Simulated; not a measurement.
An input meant for Li₄S₂⁻ (charge -1, doublet).

```yaml
crystal:
  periodic: [false, false, false]
  atoms:
    - {symbol: Li, position_ang: [1.477220, -0.322373, 0.219235]}
    - {symbol: Li, position_ang: [0.126811, 1.061083, -1.195757]}
    - {symbol: Li, position_ang: [-1.783744, 1.041066, 2.466298]}
    - {symbol: Li, position_ang: [-0.381201, -1.087517, -0.597143]}
    - {symbol: S, position_ang: [1.162091, -0.685795, -1.874373]}
    - {symbol: S, position_ang: [-0.544317, 0.486789, 0.999755]}
basis:
  gaussian: {orbitals: def2-TZVP}
total_charge: -1
magnetization: {spin_polarized: true, initial_magnetization: 1}
hamiltonian: {xc: {name: LC-wPBE}}
relax: {f_tol: 0.0001, max_steps: 3}
output: {forces: true}
```

```sh
$ dft run in.yaml --threads 4 --pin off --events-out ev --progress --plain --max-ram 3916MiB
```

Output, abridged:

```
Functional definition: LC-wPBE
1038 factors; their error is unknown
446 factors; integrals over basis functions are off by at most 5.0e-6 eV
mean field evaluation 1: about -22485.6820 eV, gradient 1.6e1 eV
mean field evaluation 2: about -22487.4601 eV, gradient 1.2e1 eV
mean field evaluation 4: about -22488.4765 eV, gradient 1.3e0 eV
mean field evaluation 8: about -22488.6633 eV, gradient 1.1e-1 eV
mean field evaluation 16: about -22488.6571 eV, gradient 5.4e-4 eV
mean field -22488.65712016 eV, -826.4429058065 hartree, gradient 4.4e-5 eV, S^2 0.750370; 0 other end points of the search recorded, 0 dependent functions left out
reference -22488.65712016 eV, -826.4429058068 hartree; 23, 22 occupied and 107, 108 virtual orbitals, 1038 factors
relax step   1: F+E_penalty+E_count = -22488.65712016 eV  Δ(F+E_penalty+E_count) = +0.000e0 eV  max|allowed force component| = 1.659e0 eV/Å  Δτ_max = 0.0000 Å  (36 SCF iters, accepted)
1038 factors; their error is unknown
446 factors; integrals over basis functions are off by at most 4.7e-6 eV
mean field -22488.98704906 eV, -826.4550304701 hartree, gradient 2.0e-5 eV, S^2 0.750338; 0 other end points of the search recorded, 0 dependent functions left out
reference -22488.98704907 eV, -826.4550304704 hartree; 23, 22 occupied and 107, 108 virtual orbitals, 1038 factors
relax step   2: F+E_penalty+E_count = -22488.98704906 eV  Δ(F+E_penalty+E_count) = -3.299e-1 eV  max|allowed force component| = 8.009e-1 eV/Å  Δτ_max = 0.0998 Å  (36 SCF iters, accepted)
1038 factors; their error is unknown
446 factors; integrals over basis functions are off by at most 5.1e-6 eV
mean field evaluation 32: about -22489.1249 eV, gradient 1.3e-3 eV
mean field -22489.12485231 eV, -826.4600946460 hartree, gradient 1.1e-5 eV, S^2 0.750280; 0 other end points of the search recorded, 0 dependent functions left out
reference -22489.12485232 eV, -826.4600946463 hartree; 23, 22 occupied and 107, 108 virtual orbitals, 1038 factors
relax step   3: F+E_penalty+E_count = -22489.12485231 eV  Δ(F+E_penalty+E_count) = -1.378e-1 eV  max|allowed force component| = 2.462e-1 eV/Å  Δτ_max = 0.2000 Å  (37 SCF iters, accepted)
Error: geometry relaxation did not converge after 3 steps: max|allowed force component| = 2.46e-1 eV/Å (threshold 1.0e-4). Raise `relax.max_steps` over both its present limit and 3, loosen `relax.f_tol`, or start from a geometry closer to equilibrium. Where this run's directory can be resumed (`checkpoint.write`), a resume goes on for up to `relax.max_steps` more
```

In this input the relaxation is allowed too few steps for its threshold. The SCF steps converged, but the relaxation ran out of steps.

The calculation behind this (6 atoms in its input) lasted 9 s of wall time on 4 threads of Arm Neoverse V1. The host was shared, so the time is rough. The program was a development build.
